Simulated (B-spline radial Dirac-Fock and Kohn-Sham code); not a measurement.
## Electron momentum distribution of Cf⁵⁸⁺: Compton profiles

System: californium as Cf⁵⁸⁺, [Kr] 4d4.

The computed values come from a radial atomic solver: the impulse approximation on Dirac-Fock orbitals of the configuration average with a finite nucleus. pz is in atomic units of momentum; subshell profiles are per electron, for a selection of subshells; open shells are spread over both j values by their weights.

```csv
pz,J total,J 2p1/2,J 3p3/2,J 4s1/2,J 4d5/2
0,1.393,0.0115,0.0341,0.0904,0.0461
0.6,1.390,0.0115,0.0341,0.0889,0.0461
0.82,1.387,0.0115,0.0341,0.0876,0.0461
1.1,1.381,0.0115,0.0341,0.0854,0.0461
1.5,1.370,0.0115,0.0341,0.0812,0.0461
2,1.352,0.0115,0.0341,0.0748,0.0461
2.7,1.317,0.0115,0.0340,0.0641,0.0460
3.7,1.250,0.0115,0.0337,0.0478,0.0456
4.9,1.146,0.0115,0.0331,0.0307,0.0441
6.7,0.9657,0.0115,0.0310,0.0160,0.0383
9,0.7545,0.0114,0.0265,0.0120,0.0257
12,0.5646,0.0113,0.0187,0.0109,0.0107
16,0.4057,0.0109,0.00926,0.00514,0.00344
22,0.2456,0.00987,0.00268,0.00140,0.00284
30,0.1308,0.00792,0.00158,0.00119,0.00163
```

J(0) = 1.393. The 4p3/2 subshell gives the largest part, 18 %.

Mean momentum ⟨p⟩ by subshell (a.u.): 1s1/2 127, 2s1/2 44.9, 2p1/2 57.9, 2p3/2 44.6, 3s1/2 22.3, 3p1/2 26.5, 3p3/2 22.6, 3d3/2 27.0, 3d5/2 25.9, 4s1/2 13.4, 4p1/2 15.1, 4p3/2 13.6, 4d3/2 15.5, 4d5/2 15.0.
